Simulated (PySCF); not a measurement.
A mixed set of molecules. Method used: PySCF, TDDFT PBE0/def2-SVPD, vertical, gas phase, core orbitals frozen in the response. Geometries: GFN2-xTB; one conformer of each isolated species. Triplets are in the Tamm–Dancoff approximation. Ions are computed without counter-ions or solvent.

Question: Rank by computed lowest singlet excitation energy, highest first.
A. `COC1=C(C#N)P=CS1`
B. `c1c(SC)cpcn1`
C. `NCC1=CC=CN=C1`
D. `C=C[C+](C)C(=C)C`
E. `C=NC(=C)O[SiH2]NC`
F. `COCC(=O)N(C)C`
G. `CC(=O)O[SiH2]N(C)C`
H. `[H]/N=C\C(=C)[SiH2][SiH2]Cl`

Answer: G (5.66 eV), F (5.34 eV), C (4.71 eV), A (4.54 eV), H (4.27 eV), E (4.09 eV), D (3.87 eV), B (3.67 eV).

```csv
SMILES,S1 (eV),HOMO (eV),T1 (eV),f (S1),α (au),LUMO (eV),S1 mainly
CC(=O)O[SiH2]N(C)C,5.66,-6.50,5.32,0.001,88.4,0.11,H→L (45%)
COCC(=O)N(C)C,5.34,-7.03,4.79,0.001,77.8,0.24,H→L (57%)
NCc1cccnc1,4.71,-6.95,4.06,0.008,83.2,-0.90,H→L (51%)
COc1scpc1C#N,4.54,-7.10,2.96,0.033,109.6,-1.81,H→L (81%)
[H]/N=C\C(=C)[SiH2][SiH2]Cl,4.27,-7.51,3.47,0.001,111.2,-1.64,H→L (91%)
C=NC(=C)O[SiH2]NC,4.09,-6.50,3.02,0.054,96.0,-1.29,H→L (85%)
C=C[C+](C)C(=C)C,3.87,-12.69,1.92,0.312,88.1,-8.56,H→L (97%)
CSc1cncpc1,3.67,-6.62,3.04,0.005,113.2,-1.89,H-1→L (99%)
```

H and L stand for HOMO and LUMO.

Mean S1 by what the SMILES shows (count): a double or triple bond but no aromatic ring 4.65 eV (5); an aromatic ring 4.31 eV (3).

Cost: 8 timed runs behind this (TDDFT PBE0/def2-SVPD; inputs of 13 to 19 atoms) took 32 to 86 s of wall time each (median 53 s), on one thread of various AMD EPYC and Arm Neoverse processors (where recorded). Some hosts were shared, so the times are rough.
